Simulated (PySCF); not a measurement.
# Inner-shell spinors of the heavy atoms in `o1c(I)ncn1`, C2HIN2O

Bonds (- single, = double, # triple, : aromatic): I1-C2 2.058 Å, C2:N3 1.292 Å, N3:C4 1.366 Å, C4:N5 1.302 Å, N5:O6 1.373 Å, O6:C2 1.331 Å. C4 carries H7.

Calculated values (PySCF 2.14.0): core levels, PBE0/pcJ-1 (dyall-v2z on I), gas phase, finite nuclei, PBE0-D3(BJ)/def2-SVP geometry.

Spinor energies are not binding energies: they lack relaxation and carry the functional's self-interaction error, while the splittings of deep shells compare well with spectra.

Question: List the spinor energies −ε of I1 between 25 eV and 9 keV with their spin–orbit splittings (spin–orbit X2C-1e with SNSO screening).

Answer: 
| shell | −ε (eV) | splitting (eV) |
| --- | --- | --- |
| 2s | 5127.2 |  |
| 2p1/2 | 4807.0 | 298.19 |
| 2p3/2 | 4508.9 |  |
| 3s | 1046.2 |  |
| 3p1/2 | 913.7 | 56.70 |
| 3p3/2 | 857.0 |  |
| 3d3/2 | 624.3 | 11.76 |
| 3d5/2 | 612.5 |  |
| 4s | 188.67 |  |
| 4p1/2 | 141.86 | 11.09 |
| 4p3/2 | 130.77 |  |
| 4d3/2 | 55.08 | 1.77 |
| 4d5/2 | 53.31 |  |

Question: What binding energies does ΔSCF with one localised hole give?

Answer: 
```tsv
atom	line	binding energy (eV)	−ε less binding energy (eV)	partner line (eV)
I1	3d5/2	625.06	-12.54	3d3/2 636.82
```

−ε falls short of the binding energy where the functional's self-interaction lifts the orbital by more than relaxation lowers the ion. The partner line adds the orbital splitting. Absolute values are off by a few eV, shifts between compounds are better.

The PySCF run behind this (7 atoms in its input) took 2 min of wall time on one thread of AMD EPYC 7R13, with a peak memory of 1.2 GiB. The host was shared with other jobs, which can slow a run.
